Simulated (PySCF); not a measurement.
**Electric field gradients of `C[PH](C)->[In]([Cl])([Cl])[Cl]`, C2H7Cl3InP**

Bonds: In1-P2 2.620 Å, In1-Cl12 2.378 Å, In1-Cl13 2.350 Å, In1-Cl14 2.346 Å, P2-C3 1.819 Å, P2-C4 1.819 Å. P2 carries H5; C3 carries H6, H7, H8; C4 carries H9, H10, H11.

[PySCF 2.14.0: field gradients with picture change; PBE0/pcSseg-1 (x2c-TZVPall-2c with s functions decontracted on In), 2c X2C, spin–orbit coupling included (SNSO), gas phase, Gaussian nuclear model, PBE0-D3(BJ)/def2-SVP geometry]

Quadrupole moments (barn): 115In 0.77, 35Cl -0.08165.

**Question.** Give Vzz, the asymmetry η and eQq/h.

**Answer.** 
```json
{"nucleus": "115In", "atoms": "In1", "Vzz (au)": "1.153", "η": "0.19", "eQq/h (MHz)": "208.7"}
{"nucleus": "35Cl", "atoms": "Cl12/Cl13/Cl14", "Vzz (au)": "2.029", "η": "0.08", "eQq/h (MHz)": "-38.9"}
```

**Question.** Where would the pure NQR of 35Cl at Cl12/Cl13/Cl14 lie?

**Answer.** I = 3/2: ν = ½|eQq/h|(1 + η²/3)^½ = 19 MHz, an estimate for the free molecule; solids mostly lie some per cent lower.

**Question.** What do the heavy atoms' gradients become without picture change?

**Answer.** 
```
atoms  with picture change  without
  In1                1.153    1.280
```

Vzz in au. Without picture change the untransformed operator acts on decoupled orbitals, whose amplitude near the nucleus is too large.

The PySCF run behind this (14 atoms in its input) took 6.3 min of wall time on one thread of Arm Neoverse V2, with a peak memory of 1.9 GiB. The host was shared, so the time is rough.
